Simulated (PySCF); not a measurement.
Excitations are Tamm–Dancoff values on a coarser integration grid. The basis has no diffuse functions, so Rydberg states are missing or too high.

Cartesian coordinates (Å):
```xyz
22

N      0.0587     0.7431     1.3613
B      0.0532     0.8627    -1.3651
B      0.0438    -0.8983     1.4793
B      0.0521    -0.9110    -1.3423
B      0.9325     1.4024     0.0883
N      0.8419    -1.3000     0.1001
B     -0.8304     1.3923     0.0794
B     -0.8284    -1.4667     0.0802
B      1.4502    -0.0255     0.9452
B      1.4843    -0.0377    -0.7991
B     -1.3792    -0.0274     0.9696
B     -1.3958    -0.0325    -0.8133
H      0.0788     1.4978    -2.3784
H      0.2000    -1.4725     2.5079
H      0.1770    -1.6725    -2.2516
H      1.5330     2.4138     0.2827
H     -1.3935     2.4247     0.2777
H     -1.2842    -2.5675     0.1206
H      2.3800    -0.1228     1.6786
H      2.5368    -0.2056    -1.3331
H     -2.2874     0.0512     1.7379
H     -2.4231    -0.0482    -1.4256
```
Charge 0, spin multiplicity 1.

Problem. Give the HOMO, total energy and S1 excitation (TDA) at the level PySCF 2.14.0 with CAM-B3LYP-D3(BJ)/def2-SVP // B3LYP-D3(BJ)/def2-SVP.

Solution. 
HOMO: -9.67 eV
total energy: -363.6422 Ha
S1 excitation (TDA): 6.02 eV
